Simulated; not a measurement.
Trial structure: CH7FSi2 (intended: SMILES FC[SiH2][SiH3]), torsions set: F1-C2-Si3-Si4 = 60 deg, C2-Si3-Si4-H9 = 180 deg.

```xyz
11

F     -0.6580    -1.9570     0.8738
C     -0.5873    -0.6857     1.4101
Si     0.6600     0.3251     0.4577
Si     0.0350     0.4551    -1.6824
H     -0.2770    -0.7491     2.4733
H     -1.5827    -0.2007     1.3435
H      1.9785    -0.3198     0.5423
H      0.7358     1.6773     1.0300
H      1.0197     1.2518    -2.4291
H     -1.2834     1.1007    -1.7657
H     -0.0407    -0.8977    -2.2535
```
Charge 0, spin multiplicity 1.

Problem. Where does a relaxation with PBE0/def2-TZVP, restricted take it?

Solution. After 12 energy evaluations the energy has fallen by 3.09 kcal/mol and the intended bonds are there. The end point (C1): minimum. The set torsions now read 54, 175°.

Final geometry:
```xyz
11

F     -0.7995    -1.9316     0.9084
C     -0.5945    -0.6809     1.4822
Si     0.6764     0.3136     0.4746
Si     0.0460     0.4557    -1.7763
H     -0.2530    -0.8316     2.5116
H     -1.5577    -0.1616     1.5213
H      2.0161    -0.3223     0.6013
H      0.7416     1.6735     1.0822
H      0.9921     1.3398    -2.5092
H     -1.3218     1.0326    -1.8835
H      0.0542    -0.8871    -2.4126
```

Bonds are judged by distance (1.2 times the sum of covalent radii, 1.32 for bridging hydrogen, 1.5 where pieces are held stiffly; atoms across a flat four-ring of two O, N, S or halogen bridges, and doubly bridged s-block atoms, are not joined).
